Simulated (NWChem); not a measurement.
```
           SMILES  formula       geometry optimised at
-  --------------  -------  --------------------------
A          C[Te]F   CH3FTe         PBE-D3(BJ)/def2-SVP
B  [NH3]->[Ag][I]   AgNH3I               PBE0/def2-SVP
C      [TiH3][Br]   TiH3Br               PBE0/def2-SVP
D      [Cl][GaH2]   GaH2Cl  B3LYP/6-31G* (spherical d)
```

### Question
Rank by vertical ionisation energy (ΔSCF), lowest first, as NWChem gives it at B3LYP/def2-SVPD; def2 core potentials past Kr.

### Answer
B (8.29 eV), A (8.65 eV), D (10.81 eV), C (11.12 eV)
